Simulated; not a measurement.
Molecular dynamics of CHGaO2

Input:

```yaml
crystal:
  periodic: [false, false, false]
  atoms:
    - { symbol: O, position_ang: [1.648699, -1.669933, 1.53302] }
    - { symbol: C, position_ang: [0.909929, -1.06217, 0.876244] }
    - { symbol: O, position_ang: [0.167172, -0.452945, 0.216493] }
    - { symbol: Ga, position_ang: [-0.709095, 2.043688, -1.049965] }
    - { symbol: H, position_ang: [-1.966804, 1.06786, -1.617292] }
basis:
  gaussian: { orbitals: def2-SVP }
hamiltonian:
  xc: b3lyp
md:
  timestep: 1.0
  n_steps: 150
  ensemble: nvt_langevin
  temperature: 100.0
  initial_velocities: maxwell_boltzmann
  seed: 147520
  friction: 0.05
  temperature_schedule:
    - { n_steps: 37, end_temperature: 100.0 }
    - { n_steps: 113, end_temperature: 10.0 }
scf:
  lower_state_search: "off"
```

Run as:

```bash
$ dft run input.yaml --threads 1 --pin off --max-ram 2048MiB --backend cpu --events-out ev --progress --plain --runs-dir out
```

It starts from a relaxed structure.

Output, in part (one step line in 3, the closing report, with atoms numbered from 0):

```
md step     0: t =     0.00 fs  T =    80.0 K (target 100.0 K)  F+E_penalty+E_count = -57515.89399851 eV  E_kin = 0.051704 eV  (14 SCF iters)
md step     3: t =     3.00 fs  T =   121.9 K (target 100.0 K)  F+E_penalty+E_count = -57515.88929264 eV  E_kin = 0.078785 eV  (21 SCF iters)
md step     6: t =     6.00 fs  T =    84.4 K (target 100.0 K)  F+E_penalty+E_count = -57515.88387005 eV  E_kin = 0.054541 eV  (21 SCF iters)
md step     9: t =     9.00 fs  T =    74.4 K (target 100.0 K)  F+E_penalty+E_count = -57515.87862272 eV  E_kin = 0.048064 eV  (22 SCF iters)
md step    12: t =    12.00 fs  T =    97.3 K (target 100.0 K)  F+E_penalty+E_count = -57515.87982630 eV  E_kin = 0.062901 eV  (22 SCF iters)
md step    15: t =    15.00 fs  T =    59.6 K (target 100.0 K)  F+E_penalty+E_count = -57515.88166606 eV  E_kin = 0.038520 eV  (22 SCF iters)
md step    18: t =    18.00 fs  T =    63.0 K (target 100.0 K)  F+E_penalty+E_count = -57515.88249360 eV  E_kin = 0.040728 eV  (22 SCF iters)
md step    21: t =    21.00 fs  T =    91.5 K (target 100.0 K)  F+E_penalty+E_count = -57515.89006141 eV  E_kin = 0.059145 eV  (22 SCF iters)
md step    24: t =    24.00 fs  T =    89.3 K (target 100.0 K)  F+E_penalty+E_count = -57515.88561521 eV  E_kin = 0.057731 eV  (22 SCF iters)
md step    27: t =    27.00 fs  T =   100.6 K (target 100.0 K)  F+E_penalty+E_count = -57515.88126366 eV  E_kin = 0.065004 eV  (16 SCF iters)
md step    30: t =    30.00 fs  T =   168.2 K (target 100.0 K)  F+E_penalty+E_count = -57515.88022141 eV  E_kin = 0.108724 eV  (21 SCF iters)
md step    33: t =    33.00 fs  T =   190.0 K (target 100.0 K)  F+E_penalty+E_count = -57515.87729061 eV  E_kin = 0.122827 eV  (21 SCF iters)
md step    36: t =    36.00 fs  T =   162.5 K (target 100.0 K)  F+E_penalty+E_count = -57515.87075371 eV  E_kin = 0.105046 eV  (14 SCF iters)
md step    39: t =    39.00 fs  T =   124.0 K (target 98.8 K)  F+E_penalty+E_count = -57515.87325512 eV  E_kin = 0.080164 eV  (15 SCF iters)
md step    42: t =    42.00 fs  T =   100.2 K (target 96.4 K)  F+E_penalty+E_count = -57515.87339293 eV  E_kin = 0.064759 eV  (21 SCF iters)
md step    45: t =    45.00 fs  T =    96.8 K (target 94.0 K)  F+E_penalty+E_count = -57515.87728527 eV  E_kin = 0.062584 eV  (21 SCF iters)
md step    48: t =    48.00 fs  T =    67.8 K (target 91.6 K)  F+E_penalty+E_count = -57515.87786426 eV  E_kin = 0.043836 eV  (23 SCF iters)
md step    51: t =    51.00 fs  T =    81.8 K (target 89.2 K)  F+E_penalty+E_count = -57515.87390857 eV  E_kin = 0.052853 eV  (23 SCF iters)
md step    54: t =    54.00 fs  T =   132.8 K (target 86.9 K)  F+E_penalty+E_count = -57515.88541317 eV  E_kin = 0.085797 eV  (21 SCF iters)
md step    57: t =    57.00 fs  T =   157.6 K (target 84.5 K)  F+E_penalty+E_count = -57515.88397610 eV  E_kin = 0.101850 eV  (21 SCF iters)
md step    60: t =    60.00 fs  T =   110.4 K (target 82.1 K)  F+E_penalty+E_count = -57515.86549436 eV  E_kin = 0.071345 eV  (21 SCF iters)
md step    63: t =    63.00 fs  T =    96.0 K (target 79.7 K)  F+E_penalty+E_count = -57515.86083779 eV  E_kin = 0.062024 eV  (21 SCF iters)
md step    66: t =    66.00 fs  T =    53.8 K (target 77.3 K)  F+E_penalty+E_count = -57515.85813622 eV  E_kin = 0.034791 eV  (22 SCF iters)
md step    69: t =    69.00 fs  T =   103.1 K (target 74.9 K)  F+E_penalty+E_count = -57515.87485084 eV  E_kin = 0.066608 eV  (21 SCF iters)
md step    72: t =    72.00 fs  T =    73.7 K (target 72.5 K)  F+E_penalty+E_count = -57515.88289689 eV  E_kin = 0.047636 eV  (21 SCF iters)
md step    75: t =    75.00 fs  T =    85.4 K (target 70.1 K)  F+E_penalty+E_count = -57515.86763408 eV  E_kin = 0.055167 eV  (21 SCF iters)
md step    78: t =    78.00 fs  T =    72.0 K (target 67.7 K)  F+E_penalty+E_count = -57515.87607352 eV  E_kin = 0.046557 eV  (22 SCF iters)
md step    81: t =    81.00 fs  T =    67.4 K (target 65.4 K)  F+E_penalty+E_count = -57515.87946602 eV  E_kin = 0.043576 eV  (23 SCF iters)
md step    84: t =    84.00 fs  T =    87.8 K (target 63.0 K)  F+E_penalty+E_count = -57515.88599466 eV  E_kin = 0.056715 eV  (22 SCF iters)
md step    87: t =    87.00 fs  T =    80.6 K (target 60.6 K)  F+E_penalty+E_count = -57515.88262112 eV  E_kin = 0.052110 eV  (22 SCF iters)
md step    90: t =    90.00 fs  T =    67.7 K (target 58.2 K)  F+E_penalty+E_count = -57515.87173416 eV  E_kin = 0.043736 eV  (15 SCF iters)
md step    93: t =    93.00 fs  T =    59.6 K (target 55.8 K)  F+E_penalty+E_count = -57515.87625437 eV  E_kin = 0.038538 eV  (16 SCF iters)
md step    96: t =    96.00 fs  T =    65.2 K (target 53.4 K)  F+E_penalty+E_count = -57515.87825507 eV  E_kin = 0.042135 eV  (16 SCF iters)
md step    99: t =    99.00 fs  T =    91.8 K (target 51.0 K)  F+E_penalty+E_count = -57515.87567557 eV  E_kin = 0.059316 eV  (16 SCF iters)
md step   102: t =   102.00 fs  T =    85.9 K (target 48.6 K)  F+E_penalty+E_count = -57515.87856054 eV  E_kin = 0.055514 eV  (22 SCF iters)
md step   105: t =   105.00 fs  T =    70.3 K (target 46.2 K)  F+E_penalty+E_count = -57515.88541446 eV  E_kin = 0.045432 eV  (23 SCF iters)
md step   108: t =   108.00 fs  T =    69.7 K (target 43.8 K)  F+E_penalty+E_count = -57515.88428932 eV  E_kin = 0.045045 eV  (21 SCF iters)
md step   111: t =   111.00 fs  T =    46.2 K (target 41.5 K)  F+E_penalty+E_count = -57515.87555698 eV  E_kin = 0.029860 eV  (15 SCF iters)
md step   114: t =   114.00 fs  T =    44.7 K (target 39.1 K)  F+E_penalty+E_count = -57515.88469547 eV  E_kin = 0.028875 eV  (23 SCF iters)
md step   117: t =   117.00 fs  T =    46.5 K (target 36.7 K)  F+E_penalty+E_count = -57515.88250000 eV  E_kin = 0.030048 eV  (23 SCF iters)
md step   120: t =   120.00 fs  T =    36.4 K (target 34.3 K)  F+E_penalty+E_count = -57515.88183752 eV  E_kin = 0.023557 eV  (15 SCF iters)
md step   123: t =   123.00 fs  T =    34.3 K (target 31.9 K)  F+E_penalty+E_count = -57515.88608592 eV  E_kin = 0.022191 eV  (15 SCF iters)
md step   126: t =   126.00 fs  T =    42.2 K (target 29.5 K)  F+E_penalty+E_count = -57515.88766034 eV  E_kin = 0.027301 eV  (15 SCF iters)
md step   129: t =   129.00 fs  T =    31.6 K (target 27.1 K)  F+E_penalty+E_count = -57515.88479975 eV  E_kin = 0.020403 eV  (14 SCF iters)
md step   132: t =   132.00 fs  T =    28.0 K (target 24.7 K)  F+E_penalty+E_count = -57515.88717533 eV  E_kin = 0.018078 eV  (15 SCF iters)
md step   135: t =   135.00 fs  T =    20.0 K (target 22.3 K)  F+E_penalty+E_count = -57515.88596311 eV  E_kin = 0.012922 eV  (15 SCF iters)
md step   138: t =   138.00 fs  T =    11.0 K (target 20.0 K)  F+E_penalty+E_count = -57515.88433488 eV  E_kin = 0.007108 eV  (15 SCF iters)
md step   141: t =   141.00 fs  T =    16.2 K (target 17.6 K)  F+E_penalty+E_count = -57515.88465030 eV  E_kin = 0.010454 eV  (15 SCF iters)
md step   144: t =   144.00 fs  T =    12.0 K (target 15.2 K)  F+E_penalty+E_count = -57515.88429420 eV  E_kin = 0.007781 eV  (15 SCF iters)
md step   147: t =   147.00 fs  T =    12.4 K (target 12.8 K)  F+E_penalty+E_count = -57515.88297947 eV  E_kin = 0.008038 eV  (15 SCF iters)
md step   150: t =   150.00 fs  T =    11.3 K (target 10.4 K)  F+E_penalty+E_count = -57515.88501153 eV  E_kin = 0.007324 eV  (15 SCF iters)
Total energy: -57515.88522292 eV, -2113.6697962750 hartree
Atom 0 at     1.527622    -1.547458     1.299672 Å, force     0.303367    -0.115026     0.028680 eV/Å
Atom 1 at     0.716926    -1.045897     0.643403 Å, force    -0.278767     0.014796     0.197861 eV/Å
Atom 2 at    -0.130618    -0.545033     0.021016 Å, force    -0.018243     0.073259    -0.215006 eV/Å
Atom 3 at    -0.778308     2.046775    -0.961376 Å, force     0.108706     0.095187     0.030593 eV/Å
Atom 4 at    -2.194483     1.335060    -1.497938 Å, force    -0.115063    -0.068216    -0.042128 eV/Å
Dipole moment:     0.118000    -0.136048     0.082282 e Å
```

All steps were run. The schedule's set-point averaged 40 K over the second half and the system 50 K, so it lags behind the ramp. A run of 0.15 ps of so small a system gives no equilibrium averages.

The same pairs are bonded in the first frame and the last. Pairs count as bonded within 1.25 times the sum of covalent radii (0.12 Å more for H–H).

Last frame:

```xyz
5
Properties=species:S:1:pos:R:3
O 1.528 -1.548 1.300
C 0.717 -1.046 0.643
O -0.131 -0.545 0.021
Ga -0.778 2.047 -0.961
H -2.195 1.335 -1.498
```

The run took 7.1 min on 1 thread of Arm Neoverse N1, on a shared host, peak memory 0.16 GiB.
